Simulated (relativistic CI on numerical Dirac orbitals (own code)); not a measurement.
Method of calculation: Dirac-Coulomb-Breit CI, KLI orbitals optimised for each configuration, QED by a radiative potential, unscaled Slater integrals (own radial code, finite nucleus).

The strongest absorption lines from the ground level of an ion, among the configurations computed and to levels below about 1690 eV (vacuum wavelength in nm, gf): 0.78079 (1.8), 0.78292 (0.94), 1.9906 (1.4), 1.9937 (3), 2.0228 (3.6), 2.0268 (6.3), 2.5921 (1.7), 2.5954 (1.3).

Q: Which ion is it?
A. Fl⁷¹⁺
B. No⁵⁷⁺
C. Fl⁶⁹⁺
D. Fl⁶⁷⁺

A: C. Fl⁶⁹⁺ has 45 electrons and the ground level 4s2 4p6 4d9 2D_5/2; the strongest line goes to 4s2 4p6 4d8 4f 2F°_7/2. The pattern of lines fixes the number of electrons, and along that sequence the line energies rise steadily with the charge (about as its square where n changes within one kind of shell, about linearly where n is kept but much faster in heavy ions where fine structure, which grows about as Z⁴, sets the gap, and irregularly where shells cross), which fixes Z. Configurations outside the model, such as inner-shell arrays, can give stronger lines. At this charge energies of transitions that change n are usually good to better than 1 %, and those within a shell (Δn = 0) to a few per cent.

LS names give the leading component of a level, which can be under half, so a name can repeat, a term be missing and a line seem to break the LS rules.

Run time: the run behind this took 2 s of wall time on one thread of Arm Neoverse V1. The host was shared with other jobs, which can slow a run.
